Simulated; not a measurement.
Values are calculated unless marked as measured or tabulated.
Tm+, configuration [Xe] 4f13 6s1. Level of theory: Dirac Kohn-Sham, AM05, spin-unpolarised, spherical densities, finite nucleus; open shells are shared between the two j in proportion to 2j + 1; Fermi nuclear charge, rms radius 5.2256 fm (a radial shooting solver on a logarithmic mesh with Libxc functionals).

Unscreened Slater integrals over Kohn-Sham orbitals (eV). Large and small components are both included.

| integral | value |
|---|---|
| F0(6s1/2,6s1/2) | 6.8465 |
| F0(6s1/2,4f7/2) | 8.9208 |
| G3(6s1/2,4f7/2) | 0.33435 |
| F0(6s1/2,4f5/2) | 8.9343 |
| G3(6s1/2,4f5/2) | 0.31753 |
| F0(6s1/2,5p3/2) | 8.5155 |
| G1(6s1/2,5p3/2) | 0.72626 |
| F0(4f7/2,4f7/2) | 31.861 |
| F2(4f7/2,4f7/2) | 14.635 |
| F4(4f7/2,4f7/2) | 9.0910 |
| F6(4f7/2,4f7/2) | 6.5158 |
| F0(4f7/2,4f5/2) | 32.228 |
| F2(4f7/2,4f5/2) | 14.831 |
| F4(4f7/2,4f5/2) | 9.2183 |
| G2(4f7/2,4f5/2) | 14.790 |
| G4(4f7/2,4f5/2) | 9.1939 |
| G6(4f7/2,4f5/2) | 6.5912 |
| F0(4f7/2,5p3/2) | 19.602 |
| F2(4f7/2,5p3/2) | 6.5123 |
| G2(4f7/2,5p3/2) | 3.5182 |
| G4(4f7/2,5p3/2) | 2.6550 |
| F0(4f5/2,4f5/2) | 32.604 |
| F2(4f5/2,4f5/2) | 15.036 |
| F4(4f5/2,4f5/2) | 9.3513 |
| F0(4f5/2,5p3/2) | 19.701 |
| F2(4f5/2,5p3/2) | 6.4513 |
| G2(4f5/2,5p3/2) | 3.4053 |
| G4(4f5/2,5p3/2) | 2.5844 |
| F0(5p3/2,5p3/2) | 16.309 |
| F2(5p3/2,5p3/2) | 8.7162 |

Timing: the calculation behind this took 0.15 s on one thread (processor not recorded).
